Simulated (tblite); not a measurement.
Species: C₄H₁₁FSi₂.
Geometry (GFN2-xTB, Å), atoms numbered from 1 in this order:
```
atom  x, y, z in Å
C1     2.471    0.054   -0.350
C2     1.230   -0.602    0.240
C3    -0.017   -0.280   -0.574
Si4   -0.634    1.551   -0.637
Si5   -2.641    0.386   -0.433
C6    -1.297   -0.968   -0.058
F7    -1.495   -2.203   -0.664
H8     2.339    1.134   -0.397
H9     3.348   -0.162    0.257
H10    2.654   -0.312   -1.358
H11    1.090   -0.253    1.267
H12    1.373   -1.686    0.275
H13    0.144   -0.639   -1.596
H14   -0.204    2.269   -1.842
H15   -0.160    2.329    0.515
H16   -3.578    0.548    0.684
H17   -3.422    0.029   -1.618
H18   -1.210   -1.190    1.013
```

Computed with GFN2-xTB (tblite): harmonic, unscaled wavenumbers at the GFN2-xTB geometry, gas phase. Against measured fundamentals such values can be off by several per cent, at times by over 20. Modes of hydrogen on silicon can be 10 to 20 % off. One conformer, not necessarily the lowest.

Harmonic wavenumbers (cm⁻¹): 53.9, 96.1, 163.1, 207.2, 245.2, 272.3, 299.5, 338.6, 367.1, 414.5, 433.9, 441.5, 508.8, 523.2, 555.9, 650.5, 674.5, 707.8, 785.1, 798.4, 843.9, 942.8, 998.5, 1027.2, 1050.3, 1090.5, 1113.5, 1182.9, 1205.5, 1247.5, 1286.8, 1312.4, 1348.3, 1413.9, 1499.5, 1501.5, 1505.4, 2191.7, 2208.2, 2219.9, 2249.2, 2899.6, 2928.6, 2942.3, 2959.1, 3016.6, 3029.0, 3034.2.

A = 2309, B = 1339, C = 912.9 MHz; mass 134.038 u (most abundant isotopes); point group C1, symmetry number 1.

Zero-point energy?

Half the sum of the wavenumbers: 29393 cm⁻¹ = 84.04 kcal/mol.

What is S at 500 K and 1 bar for an ideal gas of classical rigid rotors and harmonic oscillators?

Translation 43.19, rotation 30.66, vibration 47.25: S = 121.1 cal/(mol K).

And Cp and H(500 K) − H(0)?

Cp = 56.74 cal/(mol K), of which vibrations give 48.79 (their classical limit is 48 R = 95.4); H(500 K) − H(0) = 16.70 kcal/mol without the zero-point energy, 12.73 from vibrations.

Blend soft modes into free rotors: weight 1/[1 + (100 cm⁻¹/ν̃)⁴] for the oscillator and the rest for a rotor with moment μB/(μ + B), μ = h/(8π²ν), B = 10⁻⁴⁴ kg m². What vibrational entropy results?

44.96 cal/(mol K) in place of 47.25, which changes −T·S at 500 K by +1.15 kcal/mol.

How do the functions run with temperature in this model?

```
 T (K)  S (cal/(mol K))  Cp (cal/(mol K))  H − H(0) (kcal/mol)  G − H(0) (kcal/mol)  ln q(vib)
    50             57.5              11.4                 0.46                -2.41       0.32
   100             67.1              17.1                 1.17                -5.54       1.14
298.15             96.3              39.6                 6.87               -21.84       5.77
373.15            106.0              46.7                10.12               -29.43       7.70
   750            147.0              70.7                32.76               -77.46      17.18
  1000            168.6              79.8                51.64              -116.98      22.93
```

q(vib) and H(0) count from the zero-point level.

Which modes carry the vibrational entropy at 500 K?

53.9 cm⁻¹: 5.69; 96.1 cm⁻¹: 4.55; 163.1 cm⁻¹: 3.51; 207.2 cm⁻¹: 3.04; 245.2 cm⁻¹: 2.72; 272.3 cm⁻¹: 2.52 cal/(mol K); the other 42 give 25.22 together.

What must be added to the electronic energy to get the Gibbs energy at 500 K and 1 bar?

ZPE + [H(500 K) − H(0)] − T·S = 84.04 + 16.70 − 60.55 = 40.19 kcal/mol.

Hindered rotation and anharmonicity are outside this model. Other conformers, if any are populated, would add a mixing term that is left out. The structure is chiral; the term R ln 2 for an equal mix with its mirror image is left out.

Cost: the GFN2-xTB harmonic vibrations run behind this (18 atoms in its input) needed 1.2 s of wall time on one thread of Arm Neoverse N1. The host was shared, so the time is rough.
